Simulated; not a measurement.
Reactions of C3H7NO2Si (`CO[SiH](C#N)OC`).

Isolated molecules relaxed with PBE0-D4/def2-TZVP; ΔE leaves out vibrations. CCSD(T)/CBS is the MP2 limit (def2-TZVPP, def2-QZVPP) plus CCSD(T) − MP2 in def2-TZVPP, frozen cores. This one scheme is used for every species. Elements past krypton have def2 core potentials. For Br, Ge, I outer-core shells are correlated without core-valence functions, which leaves a few kJ/mol of doubt a bond. Scalar relativity is left out up to krypton. Each species was taken in one conformer, which may not be the lowest.

```csv
reaction,HF/CBS(def2) (kcal/mol)
`CO[SiH](C#N)OC` + `[OH][AlH][CH2]F` → `CO[SiH](F)C#N` + `CO[CH2][AlH][OH]`,-10.4
`CO[SiH](C#N)OC` + `C[SiH2]F` → `C[SiH](F)C#N` + `CO[SiH2]OC`,0.7
`CO[SiH](C#N)OC` + `C[CH]([GeH3])Br` → `CO[SiH](Br)OC` + `C[CH]([GeH3])C#N`,-27.3
`CO[SiH](C#N)OC` + `[CH3][GeH]([SiH3])[Cl]` → `CO[SiH](Cl)C#N` + `C[O][GeH]([CH3])[SiH3]`,18.3
`CO[SiH](C#N)OC` + `OCC(O)CF` → `CO[Si](F)(C#N)OC` + `CC(O)CO`,-60.1
`CO[SiH](C#N)OC` + `N[SiH](F)Cl` → `CO[SiH](Cl)C#N` + `CO[SiH](N)F`,-0.4
`CO[SiH](C#N)OC` + `C=CCCl` → `CO[SiH](Cl)OC` + `C=CCC#N`,-28.9
`CO[SiH](C#N)OC` + `[OH][AlH][I]` → `CO[SiH](I)OC` + `N#[C][AlH][OH]`,10.2
`CO[SiH](C#N)OC` + H–F → `CO[SiH](F)C#N` + CH₃OH,-12.2
`CO[SiH](C#N)OC` + `O=CO` → `N#COC=O` + `CO[SiH2]OC`,41.2
```

**Question.** Give the CCSD(T)/CBS values in the same order. (An estimate is asked.)

**Answer.** The program gave: -13.9, -0.4, -26.1, 13.4, -60.8, -1.5, -28.8, 6.8, -9.7, 40.8 kcal/mol.

Largest T1 diagnostic: 0.017, for `N#COC=O`.

Wall times of runs on species here (2 to 15 atoms): PBE0-D4/def2-TZVPP single point (28 runs), 0.15 to 24 s each on 2 to 4 threads, plus one NVIDIA H100 GPU for 6 of the runs; PBE0-D4/def2-TZVP vibrational analysis (19 runs), 1.2 s to 4.6 min each on 2 to 4 threads, plus one NVIDIA H100 GPU for one of the runs. They ran on various AMD EPYC, Arm Neoverse and Intel Xeon processors (where recorded). Some hosts and some GPUs were shared with other jobs. The program was a development build.
